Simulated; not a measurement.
All-electron atom: W I in [Xe] 4f14 5d4 6s2. Method: Dirac Kohn-Sham, PBE, spin-unpolarised, spherical densities, finite nucleus; open shells are shared between the two j in proportion to 2j + 1; Fermi nuclear charge, rms radius 5.3658 fm; computed with a radial shooting solver on a logarithmic mesh with Libxc functionals.

Unscreened Slater integrals over Kohn-Sham orbitals (hartree). Large and small components are both included. Empty in this configuration: 6p1/2.

\begin{tabular}{lr}
integral & value \\ \hline
F0(5d5/2,5d5/2) & 0.43330 \\
F2(5d5/2,5d5/2) & 0.21430 \\
F4(5d5/2,5d5/2) & 0.13814 \\
F0(5d5/2,5d3/2) & 0.44329 \\
F2(5d5/2,5d3/2) & 0.21965 \\
G2(5d5/2,5d3/2) & 0.21941 \\
G4(5d5/2,5d3/2) & 0.14165 \\
F0(5d5/2,6s1/2) & 0.32808 \\
G2(5d5/2,6s1/2) & 0.10144 \\
F0(5d5/2,4f7/2) & 0.58030 \\
F2(5d5/2,4f7/2) & 0.12111 \\
F4(5d5/2,4f7/2) & 0.055237 \\
G1(5d5/2,4f7/2) & 0.045681 \\
G3(5d5/2,4f7/2) & 0.039186 \\
G5(5d5/2,4f7/2) & 0.030370 \\
F0(5d5/2,6p1/2) & 0.25399 \\
G3(5d5/2,6p1/2) & 0.042691 \\
F0(5d3/2,5d3/2) & 0.45395 \\
F2(5d3/2,5d3/2) & 0.22581 \\
F0(5d3/2,6s1/2) & 0.33195 \\
G2(5d3/2,6s1/2) & 0.095230 \\
F0(5d3/2,4f7/2) & 0.60403 \\
F2(5d3/2,4f7/2) & 0.13170 \\
G3(5d3/2,4f7/2) & 0.043832 \\
G5(5d3/2,4f7/2) & 0.033874 \\
F0(5d3/2,6p1/2) & 0.25577 \\
G1(5d3/2,6p1/2) & 0.056255 \\
F0(6s1/2,6s1/2) & 0.28434 \\
F0(6s1/2,4f7/2) & 0.37559 \\
G3(6s1/2,4f7/2) & 0.0099391 \\
F0(6s1/2,6p1/2) & 0.23403 \\
G1(6s1/2,6p1/2) & 0.14079 \\
F0(4f7/2,4f7/2) & 1.5083 \\
F2(4f7/2,4f7/2) & 0.72728 \\
F4(4f7/2,4f7/2) & 0.45846 \\
F6(4f7/2,4f7/2) & 0.33045 \\
F0(4f7/2,6p1/2) & 0.27521 \\
G4(4f7/2,6p1/2) & 0.0045272 \\
F0(6p1/2,6p1/2) & 0.20417 \\
\end{tabular}

Cost: the calculation behind this took 0.25 s of wall time on one thread (processor not recorded).
